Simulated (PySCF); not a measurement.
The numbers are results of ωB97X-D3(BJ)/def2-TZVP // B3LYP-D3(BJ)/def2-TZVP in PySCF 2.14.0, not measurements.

```python
import json, numpy as np
from pyscf import gto, dft
from fastk import lowrank_exchange
atoms = """
C      1.733973     0.216133     0.165758
Ga     0.010158    -0.522500    -0.480481
C     -1.740502     0.149784     0.166062
H      2.379482     0.476679    -0.675770
H      2.262659    -0.544733     0.746732
H      1.599855     1.096164     0.794583
H      0.031794    -1.690978    -1.546247
H     -2.288747     0.605439    -0.662969
H     -2.353262    -0.676437     0.533712
H     -1.635412     0.890451     0.958617
"""
def scf(charge, spin, dm0=None):
    mol = gto.M(atom=atoms, basis='def2-tzvp', ecp={}, charge=charge, spin=spin, verbose=4, max_memory=5040)
    mf = dft.KS(mol, xc='wb97x-d3bj').density_fit(auxbasis="def2-universal-jkfit")
    mf.grids.level = 3
    mf.conv_tol = 1e-8
    mf.max_cycle = 60
    mf.kernel(dm0)
    if not mf.converged:
        mf = mf.newton().run(mf.mo_coeff, mf.mo_occ).undo_soscf()
    return mf
mf = scf(0, 0)
lowrank_exchange(mf)  # same exchange matrices as the stock routine, built faster for response steps
e, occ = np.ravel(mf.mo_energy), np.ravel(mf.mo_occ)
ev = 27.211386245988
occupied, empty = np.sort(e[occ > 0]) * ev, np.sort(e[occ == 0]) * ev
print("highest occupied levels (eV):", np.round(occupied[-6:], 3))
print("lowest empty levels (eV):", np.round(empty[:6], 3))
res = dict(converged=bool(mf.converged), energy=mf.e_tot, dispersion=float(mf.get_dispersion()) if mf.do_disp() else 0.0, nlc=bool(mf.do_nlc()), nao=mf.mol.nao, cycles=mf.cycles,
           occupied=occupied[-8:].tolist(), empty=empty[:8].tolist(), dipole=mf.dip_moment().tolist(), s2=float(mf.spin_square()[0]),
           mulliken=mf.mulliken_pop(verbose=3)[1].tolist(), meta_lowdin=mf.mulliken_meta(verbose=3)[1].tolist())
mf.grids = dft.gen_grid.Grids(mf.mol).set(level=1).build()  # coarser grid for the response steps
for singlet, n in ((True, 6), (False, 3)):
    td = mf.TDA(); td.singlet = singlet; td.nstates = n; td.conv_tol = 1e-4; td.kernel(); td.analyze(verbose=3)
    res["singlets" if singlet else "triplets"] = dict(e=(td.e * ev).tolist(), converged=np.ravel(td.converged).tolist(), f=td.oscillator_strength().tolist() if singlet else None)
dm = mf.make_rdm1()
res["vertical"] = []
for charge, spin in [(1, 1)]:
    ion = scf(charge, spin, np.array([dm / 2, dm / 2]) if dm.ndim == 2 else dm.sum(0))
    res["vertical"].append(dict(charge=charge, spin=spin, energy=ion.e_tot, converged=bool(ion.converged), s2=float(ion.spin_square()[0]), homo=float(np.ravel(ion.mo_energy)[np.ravel(ion.mo_occ) > 0].max() * ev)))
json.dump(res, open("result.json", "w"))
```

Output (fastk is a local helper that only speeds up exchange builds; the second block of atomic charges is the meta-Löwdin one):

```
nuclear repulsion = 181.372608421863
number of shells = 66
number of NR pGTOs = 248
number of NR cGTOs = 152
basis = def2-tzvp
ecp = {}

******** <class 'pyscf.df.df_jk.DFRKS'> ********
method = DFRKS
initial guess = minao
damping factor = 0
level_shift factor = 0
DIIS = <class 'pyscf.scf.diis.CDIIS'>
diis_start_cycle = 1
diis_space = 8
diis_damp = 0
SCF conv_tol = 1e-08
SCF conv_tol_grad = None
SCF max_cycles = 60
direct_scf = False
XC library pyscf.dft.libxc version 7.1.2
    S. Lehtola, C. Steigemann, M. J. T. Oliveira, and M. A. L. Marques,  SoftwareX 7, 1–5 (2018)
XC functionals = wb97x-d3bj
    N. Mardirossian and M. Head-Gordon,  Phys. Chem. Chem. Phys. 16, 9904–9924 (2014)
radial grids:
    Treutler-Ahlrichs [JCP 102, 346 (1995); DOI:10.1063/1.469408] (M4) radial grids

becke partition: Becke, JCP 88, 2547 (1988); DOI:10.1063/1.454033
grids dens level: 3
symmetrized grids: False
small_rho_cutoff = 0
Initial guess from minao.
tot grids = 117800
******** <class 'pyscf.df.df.DF'> ********
auxbasis = def2-universal-jkfit
Create RSH-DF object <pyscf.df.df.DF object at 0xcdc386e6c90> for omega=0.3
******** <class 'pyscf.df.df.DF'> ********
auxbasis = auxmol.basis = def2-universal-jkfit
Calc dispersion correction with DFTD3.
Parameters: xc=wb97x, version=d3bj, atm=False
init E= -2004.70917923627
  HOMO = -0.303041817430447  LUMO = -0.0127669052063766  gap/eV = 7.89878
cycle= 1 E= -2005.26717146134  delta_E= -0.558  |g|= 0.679  |ddm|= 2.11
  HOMO = -0.347183370791328  LUMO = 0.0215370696676906  gap/eV = 10.03339
cycle= 2 E= -2005.2724906056  delta_E= -0.00532  |g|= 0.75  |ddm|= 0.68
  HOMO = -0.364747056527558  LUMO = 0.032115416455742  gap/eV = 10.79918
cycle= 3 E= -2005.31870883023  delta_E= -0.0462  |g|= 0.0385  |ddm|= 0.342
  HOMO = -0.372283761273532  LUMO = 0.0332274654233728  gap/eV = 11.03452
cycle= 4 E= -2005.31907385282  delta_E= -0.000365  |g|= 0.0192  |ddm|= 0.0488
  HOMO = -0.368684633382501  LUMO = 0.0343697355756944  gap/eV = 10.96767
cycle= 5 E= -2005.31918305595  delta_E= -0.000109  |g|= 0.00245  |ddm|= 0.0207
  HOMO = -0.36917494498304  LUMO = 0.0341381421308355  gap/eV = 10.97471
cycle= 6 E= -2005.31918586872  delta_E= -2.81e-06  |g|= 0.000559  |ddm|= 0.00494
  HOMO = -0.369101179184638  LUMO = 0.0342167040451145  gap/eV = 10.97484
cycle= 7 E= -2005.31918597865  delta_E= -1.1e-07  |g|= 0.000111  |ddm|= 0.000838
  HOMO = -0.369118644492204  LUMO = 0.0342078539629611  gap/eV = 10.97507
cycle= 8 E= -2005.31918598702  delta_E= -8.37e-09  |g|= 2.43e-05  |ddm|= 0.000307
  HOMO = -0.369118586653675  LUMO = 0.0342096214152363  gap/eV = 10.97512
Extra cycle  E= -2005.31918598738  delta_E= -3.63e-10  |g|= 1.59e-05  |ddm|= 7.72e-05
converged SCF energy = -2005.31918598738
highest occupied levels (eV): [-13.803 -13.679 -13.522 -13.476 -10.299 -10.044]
lowest empty levels (eV): [0.931 2.578 3.11  4.455 4.763 4.877]
Calc dispersion correction with DFTD3.
Parameters: xc=wb97x, version=d3bj, atm=False
Dipole moment(X, Y, Z, Debye): -0.00735,  0.39573,  0.36303
 ** Mulliken atomic charges  **
charge of    0C =     -0.55419
charge of    1Ga =      0.43683
charge of    2C =     -0.55428
charge of    3H =      0.13041
charge of    4H =      0.12863
charge of    5H =      0.12881
charge of    6H =     -0.10404
charge of    7H =      0.12887
charge of    8H =      0.13012
charge of    9H =      0.12883
 ** Mulliken atomic charges  **
charge of    0C =     -0.57602
charge of    1Ga =      0.54615
charge of    2C =     -0.57604
charge of    3H =      0.12191
charge of    4H =      0.12298
charge of    5H =      0.11398
charge of    6H =     -0.11181
charge of    7H =      0.12286
charge of    8H =      0.12211
charge of    9H =      0.11388
tot grids = 35080

******** <class 'pyscf.tdscf.rks.TDA'> for <class 'pyscf.df.df_jk.DFRKS'> ********
nstates = 6 singlet
deg_eia_thresh = 1.000e-03
wfnsym = None
conv_tol = 0.0001
eigh lindep = 1e-12
eigh level_shift = 0
eigh max_cycle = 100

Excitation energies (eV)
[5.43301064 5.589561   7.8116111  8.19251647 8.64336839 8.65425037]

** Singlet excitation energies and oscillator strengths **
Excited State   1:      5.43301 eV    228.21 nm  f=0.0000
Excited State   2:      5.58956 eV    221.81 nm  f=0.0025
Excited State   3:      7.81161 eV    158.72 nm  f=0.3309
Excited State   4:      8.19252 eV    151.34 nm  f=0.1720
Excited State   5:      8.64337 eV    143.44 nm  f=0.0737
Excited State   6:      8.65425 eV    143.26 nm  f=0.0071

******** <class 'pyscf.tdscf.rks.TDA'> for <class 'pyscf.df.df_jk.DFRKS'> ********
nstates = 3 triplet
deg_eia_thresh = 1.000e-03
wfnsym = None
conv_tol = 0.0001
eigh lindep = 1e-12
eigh level_shift = 0
eigh max_cycle = 100

Excitation energies (eV)
[5.15898663 5.24080363 7.03408507]

** Triplet excitation energies and oscillator strengths **
Excited State   1:      5.15899 eV    240.33 nm  f=0.0000
Excited State   2:      5.24080 eV    236.57 nm  f=0.0000
Excited State   3:      7.03409 eV    176.26 nm  f=0.0000

nuclear repulsion = 181.372608421863
number of shells = 66
number of NR pGTOs = 248
number of NR cGTOs = 152
basis = def2-tzvp
ecp = {}

******** <class 'pyscf.df.df_jk.DFUKS'> ********
method = DFUKS
initial guess = minao
damping factor = 0
level_shift factor = 0
DIIS = <class 'pyscf.scf.diis.CDIIS'>
diis_start_cycle = 1
diis_space = 8
diis_damp = 0
SCF conv_tol = 1e-08
SCF conv_tol_grad = None
SCF max_cycles = 60
direct_scf = False
number electrons alpha = 25  beta = 24
XC library pyscf.dft.libxc version 7.1.2
    S. Lehtola, C. Steigemann, M. J. T. Oliveira, and M. A. L. Marques,  SoftwareX 7, 1–5 (2018)
XC functionals = wb97x-d3bj
    N. Mardirossian and M. Head-Gordon,  Phys. Chem. Chem. Phys. 16, 9904–9924 (2014)
radial grids:
    Treutler-Ahlrichs [JCP 102, 346 (1995); DOI:10.1063/1.469408] (M4) radial grids

becke partition: Becke, JCP 88, 2547 (1988); DOI:10.1063/1.454033
grids dens level: 3
symmetrized grids: False
small_rho_cutoff = 0
tot grids = 117800
******** <class 'pyscf.df.df.DF'> ********
auxbasis = def2-universal-jkfit
Create RSH-DF object <pyscf.df.df.DF object at 0xcdc0eb9bb90> for omega=0.3
******** <class 'pyscf.df.df.DF'> ********
auxbasis = auxmol.basis = def2-universal-jkfit
Calc dispersion correction with DFTD3.
Parameters: xc=wb97x, version=d3bj, atm=False
init E= -2005.31918598738
  alpha nocc = 25  HOMO = -0.36911740861428  LUMO = 0.0342101509144612
  beta  nocc = 24  HOMO = -0.378491063027487  LUMO = -0.369117408614284

WARN: HOMO -0.36911740861428 >= LUMO -0.369117408614284

cycle= 1 E= -2004.91061096599  delta_E= 0.409  |g|= 0.237  |ddm|= 0.474
  alpha nocc = 25  HOMO = -0.634472023168204  LUMO = -0.206611182761375
  beta  nocc = 24  HOMO = -0.616543797330049  LUMO = -0.448443842739945
  HOMO = -0.61654379733  LUMO = -0.44844384274  gap/eV = 4.57423
cycle= 2 E= -2004.93975386154  delta_E= -0.0291  |g|= 0.176  |ddm|= 0.354
  alpha nocc = 25  HOMO = -0.610433087885372  LUMO = -0.17681581732527
  beta  nocc = 24  HOMO = -0.586011892618629  LUMO = -0.381345938246476
  HOMO = -0.586011892619  LUMO = -0.381345938246  gap/eV = 5.56924
cycle= 3 E= -2004.95241978581  delta_E= -0.0127  |g|= 0.0293  |ddm|= 0.0989
  alpha nocc = 25  HOMO = -0.604907094182177  LUMO = -0.169741420071237
  beta  nocc = 24  HOMO = -0.579378574355932  LUMO = -0.368107606896928
  HOMO = -0.579378574356  LUMO = -0.368107606897  gap/eV = 5.74898
cycle= 4 E= -2004.95286411235  delta_E= -0.000444  |g|= 0.0174  |ddm|= 0.0369
  alpha nocc = 25  HOMO = -0.603520096590014  LUMO = -0.168174802416512
  beta  nocc = 24  HOMO = -0.578022533497744  LUMO = -0.364593540450045
  HOMO = -0.578022533498  LUMO = -0.36459354045  gap/eV = 5.80770
cycle= 5 E= -2004.9530294983  delta_E= -0.000165  |g|= 0.00625  |ddm|= 0.0208
  alpha nocc = 25  HOMO = -0.603935881146324  LUMO = -0.169136614478656
  beta  nocc = 24  HOMO = -0.578654381720529  LUMO = -0.363573532663832
  HOMO = -0.578654381721  LUMO = -0.363573532664  gap/eV = 5.85265
cycle= 6 E= -2004.95307604725  delta_E= -4.65e-05  |g|= 0.00206  |ddm|= 0.0126
  alpha nocc = 25  HOMO = -0.603921226776439  LUMO = -0.169143422421936
  beta  nocc = 24  HOMO = -0.57886070530876  LUMO = -0.363352358094641
  HOMO = -0.578860705309  LUMO = -0.363352358095  gap/eV = 5.86428
cycle= 7 E= -2004.95308274901  delta_E= -6.7e-06  |g|= 0.000548  |ddm|= 0.00493
  alpha nocc = 25  HOMO = -0.60391766366746  LUMO = -0.169217890730401
  beta  nocc = 24  HOMO = -0.579000761226286  LUMO = -0.363310445429626
  HOMO = -0.579000761226  LUMO = -0.36331044543  gap/eV = 5.86923
cycle= 8 E= -2004.9530834298  delta_E= -6.81e-07  |g|= 0.000164  |ddm|= 0.00197
  alpha nocc = 25  HOMO = -0.603880168964679  LUMO = -0.169212614537269
  beta  nocc = 24  HOMO = -0.579026550408855  LUMO = -0.363309725629563
  HOMO = -0.579026550409  LUMO = -0.36330972563  gap/eV = 5.86995
cycle= 9 E= -2004.95308349798  delta_E= -6.82e-08  |g|= 5.08e-05  |ddm|= 0.000637
  alpha nocc = 25  HOMO = -0.603863442808322  LUMO = -0.169205435366791
  beta  nocc = 24  HOMO = -0.579032781964425  LUMO = -0.363306700939741
  HOMO = -0.579032781964  LUMO = -0.36330670094  gap/eV = 5.87021
cycle= 10 E= -2004.95308350482  delta_E= -6.84e-09  |g|= 1.43e-05  |ddm|= 0.000223
  alpha nocc = 25  HOMO = -0.603864703043119  LUMO = -0.16920680251199
  beta  nocc = 24  HOMO = -0.579035160944333  LUMO = -0.363308076591817
  HOMO = -0.579035160944  LUMO = -0.363308076592  gap/eV = 5.87023
Extra cycle  E= -2004.95308350514  delta_E= -3.25e-10  |g|= 8.9e-06  |ddm|= 2.77e-05
converged SCF energy = -2004.95308350514  <S^2> = 0.76957346  2S+1 = 2.0194786
```

Cost: around 2.1 core-minutes (rough).
